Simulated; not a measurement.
Start from `[SiH3]O/C=C\Br` and change one atom or group (the configuration at the double bond changes too) to get `F/C=C/Br`.

PBE0-D4/def2-TZVP geometries, multiplicity 1. Each molecule was computed in one conformer, which needn't be the lowest.

Scalar relativity is left out up to krypton.

| property | `[SiH3]O/C=C\Br` |
| --- | --- |
| HOMO energy (ωB97M-V/def2-TZVPP) / eV | -8.92 |
| HOMO energy (PBE/def2-TZVPP) / eV | -5.61 |
| LUMO energy (PBE0/def2-TZVPP) / eV | -0.16 |
| HOMO–LUMO gap (ωB97M-V/def2-TZVPP) / eV | 10.50 |
| HOMO energy (PBE0/def2-TZVPP) / eV | -6.75 |
| size of the dipole moment (ωB97M-V/def2-TZVPP) / D | 2.43 |

Q: Give the same properties after the change, and the shifts. (Best estimate.)

A: The calculation gave: 
| property | `F/C=C/Br` | shift |
| --- | --- | --- |
| HOMO energy (ωB97M-V/def2-TZVPP) / eV | -9.52 | -0.60 |
| HOMO energy (PBE/def2-TZVPP) / eV | -6.13 | -0.52 |
| LUMO energy (PBE0/def2-TZVPP) / eV | -0.25 | -0.09 |
| HOMO–LUMO gap (ωB97M-V/def2-TZVPP) / eV | 11.43 | 0.93 |
| HOMO energy (PBE0/def2-TZVPP) / eV | -7.34 | -0.59 |
| size of the dipole moment (ωB97M-V/def2-TZVPP) / D | 0.19 | -2.24 |

With PBE0 the HOMO falls by 0.59 eV and the LUMO falls by 0.09 eV, so the gap widens by about 0.50 eV. PBE moves the HOMO by -0.52 eV and ωB97M-V by -0.60 eV. Dipoles are sizes alone; their direction can turn.

Spin–orbit coupling is left out; it splits and shifts lone-pair levels of the heavy atoms by tenths of an eV.

Positive LUMOs are unbound, so they and the gaps depend on the basis.

Wall-clock times of runs on species here (6 to 10 atoms): PBE0-D4/def2-TZVPP single point (2 runs), 2.3 to 3.6 s each on 2 to 4 threads; wB97M-V/def2-TZVPP single point (2 runs), 7 to 11 s each on 2 to 4 threads; PBE0-D4/def2-TZVP relaxation (2 runs), 26 to 60 s each on 2 to 4 threads; PBE0-D4/def2-TZVP vibrational analysis, 92 s on 2 threads. They ran on Arm Neoverse V1 or Intel Xeon Platinum 8559C. The hosts were shared with other jobs. The program was a development build.
